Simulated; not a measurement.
An input meant for cyclo-(Cl2SnNMe)2 (C₂H₆Cl₄N₂Sn₂) (charge 0, singlet; scaled by 0.96).

```yaml
crystal:
  periodic: [false, false, false]
  atoms:
    - {symbol: Sn, position_ang: [0.266890, 0.147834, 1.417661]}
    - {symbol: Cl, position_ang: [1.500015, -1.367954, 2.547799]}
    - {symbol: Cl, position_ang: [-0.304172, 1.684670, 2.954306]}
    - {symbol: N, position_ang: [-1.193537, -0.514692, 0.286732]}
    - {symbol: C, position_ang: [-2.224444, -1.406824, 0.564407]}
    - {symbol: Sn, position_ang: [-0.329922, -0.043513, -1.411140]}
    - {symbol: Cl, position_ang: [-1.512004, 1.297338, -2.772733]}
    - {symbol: Cl, position_ang: [0.385222, -1.725680, -2.735664]}
    - {symbol: N, position_ang: [0.991026, 0.848538, -0.266344]}
    - {symbol: C, position_ang: [2.243692, 1.374527, -0.566434]}
    - {symbol: H, position_ang: [-1.923829, -2.425554, 0.570114]}
    - {symbol: H, position_ang: [-2.655415, -1.191897, 1.508110]}
    - {symbol: H, position_ang: [-3.003776, -1.303881, -0.145898]}
    - {symbol: H, position_ang: [2.203465, 1.935818, -1.464118]}
    - {symbol: H, position_ang: [2.552093, 2.049534, 0.189705]}
    - {symbol: H, position_ang: [3.004705, 0.641746, -0.676503]}
basis:
  gaussian: {orbitals: def2-mTZVP, fitting: {mean_field: cc-pVTZ-jkfit}}
magnetization: {spin_polarized: true, initial_magnetization: 1}
hamiltonian: {xc: {name: PBE}}
accuracy: high
scf: {omitted_lower_state_checks: [starts]}
```

```sh
$ dft run in.yaml --threads 2 --pin off --events-out ev --progress --plain --max-ram 32768MiB --backend cpu
```

It prints (some lines left out):

```
Error: a molecule whose nuclei and cores have a total charge of 144 cannot have a net charge of 0 together with 1 unpaired electrons
```

Q: Something in this input is off. What?

A: The number of unpaired electrons doesn't fit the electron count. The program refused the input.

Time and hardware: the run behind this (16 atoms in its input) lasted 0.05 s of wall time on 2 threads of AMD EPYC 7R13. The host was shared, and the program was a development build.
